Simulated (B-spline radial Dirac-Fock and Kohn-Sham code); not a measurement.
## EELS cross sections of the At O5 edge

System: the At atom, [Xe] 4f14 5d10 6s2 6p5. Model: the first Born approximation with generalised oscillator strengths from a Dirac-Hartree-Slater potential (longitudinal and transverse terms; continuum final states only, so no white lines or fine structure). Program: an atomic code on a B-spline grid. The edge is taken at 44.33 eV (orbital energy of the model).

Edge shape dσ/dE in barn per eV:

```tsv
E − edge (eV)	60 kV, 10 mrad	60 kV, 50 mrad	100 kV, 5 mrad
1	4180	5380	2560
3	6150	7690	3820
6	14700	17400	9310
10	42900	50000	27300
15	46200	55100	29100
20	27400	33800	17200
30	11500	15400	7080
40	5600	8280	3380
50	2910	4920	1720
65	1240	2670	705
80	592	1690	324
100	245	1010	129
125	92.2	576	47.4
150	41.3	347	21.5
200	16.3	145	9.14
250	11.5	73.7	6.58
300	9.28	43.8	5.22
```

For the first setting the maximum lies 15 eV above the edge. The intensity 300 eV above the edge is 0.020 % of the maximum.

Values without a named source are computed, but for edge energies of neutral atoms, which are taken from tables.
